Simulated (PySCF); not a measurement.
## [Ac(NH3)]3+ relaxed at several levels

Computed with PySCF 2.14.0, def2-SVP on the ligands, density fitting, scalar-relativistic core potentials, no spin-orbit coupling, vacuum. Each row is relaxed at its own level from the same template. Distances are means of the shortest metal–ligand contacts, charges and spins Mulliken's; removal energies are rigid, with the ligand's formal charge and no counterpoise, so too large; for an anion taken off a cation in vacuum most of it is the attraction of opposite charges, and multiply charged cations can part far more cheaply with an electron moved from ligand to metal.

```csv
level,basis on the metal,point group,M–NH3 (Å),charge on M (e),HOMO–LUMO gap (eV),removal of one NH3 (eV),unstable modes (below −25 cm⁻¹)
B3LYP,Stuttgart RSC 1997 with ECP60,C3v,2.571,2.52,7.26,4.54,0
r2SCAN,Stuttgart RSC 1997 with ECP60,C3v,2.555,2.54,6.64,4.53,not given
```

Question: What does the calculation give for PBE0, Stuttgart RSC 1997 with ECP60?

Answer: point group: C3v, M–NH3 (Å): 2.548, charge on M (e): 2.53, HOMO–LUMO gap (eV): 8.14, removal of one NH3 (eV): 4.60, unstable modes (below −25 cm⁻¹): 0.
```xyz
5

Ac    0.0000    0.0000   -0.1306
N     0.0000    0.0000    2.4172
H     0.9351    0.0000    2.8771
H    -0.4676    0.8098    2.8771
H    -0.4675   -0.8098    2.8771
```

One start shape was tried for each, so a minimum needn't be the lowest isomer.

Time and hardware: 11 timed runs behind this (inputs of 5 atoms) took 0.6 to 48 s of wall time each (median 28 s), on 2 threads of Arm Neoverse V1. The hosts were shared with other jobs.
